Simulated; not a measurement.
Cu(CO)F (CuCOF), relaxed as a singlet with RKS B3LYP-D4/def2-TZVP, starting from the GFN2-xTB geometry. Force threshold 0.02 eV/Å.

The relaxation made no stability test and no search for a lower SCF solution.

Start:

```
atom    x (Å)    y (Å)    z (Å)
 Cu1  -0.2054   0.2434  -0.6719
  C2   0.2519  -0.3329   0.9095
  O3   0.5673  -0.6992   1.9371
  F4  -0.6137   0.7888  -2.1747
```

```json
{"step": "1", "energy (eV)": "-50446.7864", "largest force component (eV/Å)": "3.071", "SCF passes": "20"}
{"step": "2", "energy (eV)": "-50446.8955", "largest force component (eV/Å)": "1.631", "SCF passes": "24"}
{"step": "3", "energy (eV)": "-50446.9503", "largest force component (eV/Å)": "0.250", "SCF passes": "25"}
{"step": "4", "energy (eV)": "-50446.9513", "largest force component (eV/Å)": "0.412", "SCF passes": "24"}
{"step": "5", "energy (eV)": "-50446.9521", "largest force component (eV/Å)": "0.011", "SCF passes": "26"}
```

Force components are those of the run's own axes.

End:

Cartesian coordinates in Å:
```
Cu -0.193 0.243 -0.669
C 0.274 -0.345 0.955
O 0.568 -0.717 1.978
F -0.649 0.820 -2.263
```

By distances, no bond broke or formed. The bond that changes most is Cu1–F4, from 1.65 to 1.76 Å (atoms count from 1).

No frequencies were taken in this run, so the end may be a saddle point.

Run time 6 s (4 threads of Intel Xeon Platinum 8259CL on a shared host).
